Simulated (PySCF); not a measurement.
# Which method gave which barrier?

Saddle point of C$_{2}$H$_{9}$NSi, closed shell (C₂H₉NSi (C[SiH](C)N) → C₂H₆Si (C[Si]C) + NH₃ (still joined by a long Si–N bond); bonds formed: N2–H3; bonds broken: Si1–H3; bonds weakened to dative contacts: Si1–N2), PBE0-D4/def2-TZVP structure:

```json
{"atom": "Si1", "x (Å)": "0.2597", "y (Å)": "-0.5471", "z (Å)": "-0.4445"}
{"atom": "N2", "x (Å)": "1.5982", "y (Å)": "0.6593", "z (Å)": "0.1727"}
{"atom": "H3", "x (Å)": "1.8151", "y (Å)": "-0.1978", "z (Å)": "-0.8349"}
{"atom": "C4", "x (Å)": "-0.5774", "y (Å)": "-1.2648", "z (Å)": "1.0851"}
{"atom": "C5", "x (Å)": "-0.9442", "y (Å)": "0.6962", "z (Å)": "-1.1877"}
{"atom": "H6", "x (Å)": "1.5063", "y (Å)": "1.6700", "z (Å)": "0.1329"}
{"atom": "H7", "x (Å)": "2.2136", "y (Å)": "0.3637", "z (Å)": "0.9189"}
{"atom": "H8", "x (Å)": "-0.9318", "y (Å)": "-0.4537", "z (Å)": "1.7315"}
{"atom": "H9", "x (Å)": "-1.4400", "y (Å)": "-1.8733", "z (Å)": "0.7973"}
{"atom": "H10", "x (Å)": "0.0973", "y (Å)": "-1.9021", "z (Å)": "1.6599"}
{"atom": "H11", "x (Å)": "-1.3281", "y (Å)": "1.3773", "z (Å)": "-0.4187"}
{"atom": "H12", "x (Å)": "-0.4700", "y (Å)": "1.2881", "z (Å)": "-1.9743"}
{"atom": "H13", "x (Å)": "-1.7987", "y (Å)": "0.1841", "z (Å)": "-1.6383"}
```

Computed with PySCF 2.14 with density fitting (its default auxiliary sets; JK sets also for MP2 and CCSD(T)) (basis: def2-TZVPP, with def2-QZVPP for the basis limit); correlated methods freeze the cores. Extrapolation: Hartree–Fock as exp(−7.88 √X), correlation as X^−2.97. Four methods, as single points on the PBE0-D4 structures, gave these electronic barriers from the start structure: 276.0, 302.4, 345.4, 395.0 kJ/mol.

**Question.** The methods were, in alphabetical order, BHLYP-D4, HF, PBE-D4, r2SCAN-D4. Which gave which? (Judge from chemistry; the calculation decides.)

**Answer.** Computed: PBE-D4 276.0; r2SCAN-D4 302.4; BHLYP-D4 345.4; HF 395.0 kJ/mol. For comparison, CCSD(T) at an estimated basis limit (MP2 extrapolated from triple and quadruple zeta, plus CCSD(T) − MP2 in triple zeta) gives 320.8 kJ/mol.

The T1 diagnostic stays at or below 0.012. The restricted Hartree–Fock reference is unstable towards an unrestricted one at one or more of these structures.

Losses and insertions of silylenes and their heavier kin drive the gas-phase chemistry of silicon and germanium vapour deposition.

For scale, one of the runs: CCSD(T)/def2-TZVPP, 261 basis functions, launched by `OMP_NUM_THREADS=4 python run.py`. Time: 21 min of wall clock on 4 CPU threads of an Arm Neoverse V2; the host was shared. Peak host memory: 5.9 GiB.
